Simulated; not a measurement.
Species: AlOH$_{3}$, charge 0, singlet.
wB97X-D3(BJ)/def2-SVP geometry:
```xyz
5

O     -0.6201     0.0430     0.9122
Al     0.6187     0.0510    -0.6032
H     -1.1365     0.7222     1.3611
H     -1.0791    -0.6237     0.0785
H     -0.8662    -1.1066    -0.8967
```

Hartree-Fock and CCSD correlation energies in hartree. Radicals and triplets start from unrestricted determinants; spin-orbit coupling is neglected. Correlated methods leave the cores frozen. No relativity. The restricted determinant of H3AlO (saddle point or complex, singlet) is unstable towards broken spin symmetry in at least one set run.

```csv
basis,X,E(HF),"E(corr, CCSD)"
cc-pV(T+d)Z,3,-318.50102,-0.36626
cc-pV(Q+d)Z,4,-318.50996,-0.38744
cc-pV(5+d)Z,5,-318.51203,withheld
```

**Question.** Fit E(corr) = E∞ + A/X³ to X = 3 and 4, predict X = 5, and compare with the run.

**Answer.** A = (-0.36626 - (-0.38744))/(1/27 - 1/64) = 0.9892; E∞ = -0.38744 - A/64 = -0.40290; at X = 5, E∞ + A/125 = -0.39498. The run gave -0.39471, 0.27 mEh above the prediction. The same form on X = 4 and 5 gives E∞ = -0.40234, 0.56 mEh above the first estimate.
